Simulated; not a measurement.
Input (MP2/def2-TZVP):

Input:
```yaml
crystal:
  periodic: [false, false, false]
  atoms:
    - {symbol: Se, position_ang: [-0.00124381, 0.05708994, 0.00093953]}
    - {symbol: H, position_ang: [-1.02995211, -0.99348070, -0.01282780]}
    - {symbol: H, position_ang: [1.07224155, -0.94757714, -0.01911605]}
basis:
  gaussian:
    orbitals: def2-TZVP
magnetization: {spin_polarized: false}
correlation: {method: mp2, electrons: outside_noble_gas}
relax: {f_tol: 0.003, max_steps: 100}
```

Output:

```
WARN dft: RAYON_NUM_THREADS=1 ignored (pool sized by the plan → 1); use --threads N
Functional definition: HF
these checks for a lower state are left out or cut short: cluster_reference
integrals: 0.01 GiB planned
452 factors; integrals over basis functions are off by at most 2.5e-4 eV
mean field: 0.10 GiB planned
mean field evaluation 1: about -65334.0933 eV, gradient 9.6e0 eV
mean field evaluation 2: about -65334.1267 eV, gradient 9.7e0 eV
mean field evaluation 4: about -65334.6176 eV, gradient 1.4e0 eV
mean field evaluation 8: about -65334.6267 eV, gradient 3.8e-5 eV
mean field -65334.62665499 eV, -2401.0032441705 hartree, gradient 1.5e-6 eV, S^2 0.000000; 0 other end points of the search recorded, 0 dependent functions left out
14 core orbitals not correlated
reference -65334.62665499 eV, -2401.0032441705 hartree; 4, 4 occupied and 42, 42 virtual orbitals, 452 factors
densities: 0.07 GiB planned
second order -4.43417432 eV of doubles, -0.00000000 eV of singles
the calculation of the forces begins
mean field evaluation 16: about -65334.6267 eV, gradient 1.5e-6 eV
relax step   1: F+E_penalty+E_count = -65339.06082931 eV  Δ(F+E_penalty+E_count) = +0.000e0 eV  max|allowed force component| = 2.630e-1 eV/Å  Δτ_max = 0.0000 Å  (51 SCF iters, accepted)
these checks for a lower state are left out or cut short: starts, cluster_reference, orbital_swaps, neighbouring_geometries, increment
integrals: 0.01 GiB planned
452 factors; integrals over basis functions are off by at most 2.5e-4 eV
mean field: 0.10 GiB planned
mean field -65334.63121705 eV, -2401.0034118229 hartree, gradient 6.1e-6 eV, S^2 0.000000; 0 other end points of the search recorded, 0 dependent functions left out
14 core orbitals not correlated
reference -65334.63121705 eV, -2401.0034118229 hartree; 4, 4 occupied and 42, 42 virtual orbitals, 452 factors
densities: 0.07 GiB planned
second order -4.43108964 eV of doubles, -0.00000000 eV of singles
the calculation of the forces begins
relax step   2: F+E_penalty+E_count = -65339.06230669 eV  Δ(F+E_penalty+E_count) = -1.477e-3 eV  max|allowed force component| = 3.541e-2 eV/Å  Δτ_max = 0.0044 Å  (35 SCF iters, accepted)
these checks for a lower state are left out or cut short: starts, cluster_reference, orbital_swaps, neighbouring_geometries, increment
integrals: 0.01 GiB planned
452 factors; integrals over basis functions are off by at most 2.5e-4 eV
mean field: 0.10 GiB planned
mean field evaluation 32: about -65334.6316 eV, gradient 2.5e-6 eV
mean field -65334.63163894 eV, -2401.0034273271 hartree, gradient 2.5e-6 eV, S^2 0.000000; 0 other end points of the search recorded, 0 dependent functions left out
14 core orbitals not correlated
reference -65334.63163894 eV, -2401.0034273271 hartree; 4, 4 occupied and 42, 42 virtual orbitals, 452 factors
densities: 0.07 GiB planned
second order -4.43069618 eV of doubles, -0.00000000 eV of singles
the calculation of the forces begins
relax step   3: F+E_penalty+E_count = -65339.06233512 eV  Δ(F+E_penalty+E_count) = -2.843e-5 eV  max|allowed force component| = 9.945e-4 eV/Å  Δτ_max = 0.0009 Å  (35 SCF iters, accepted)
these checks for a lower state are left out or cut short: cluster_reference
integrals: 0.01 GiB planned
452 factors; integrals over basis functions are off by at most 2.5e-4 eV
mean field: 0.10 GiB planned
mean field -65334.63163894 eV, -2401.0034273271 hartree, gradient 2.5e-6 eV, S^2 0.000000; 1 other end points of the search recorded, 0 dependent functions left out
14 core orbitals not correlated
reference -65334.63163894 eV, -2401.0034273271 hartree; 4, 4 occupied and 42, 42 virtual orbitals, 452 factors
densities: 0.07 GiB planned
second order -4.43069618 eV of doubles, -0.00000000 eV of singles
the calculation of the forces begins
Total energy: -65339.06233512 eV, -2401.1662524084 hartree
Atom 0 at    -0.001137     0.052196     0.000859 Å, force     0.000015    -0.000702    -0.000012 eV/Å
Atom 1 at    -1.025800    -0.990942    -0.012800 Å, force    -0.000995     0.000329     0.000009 eV/Å
Atom 2 at     1.067982    -0.945222    -0.019063 Å, force     0.000979     0.000373     0.000003 eV/Å
Dipole moment:     0.003738    -0.171571    -0.002824 e Å
Checks for a lower state left out: cluster_reference
```
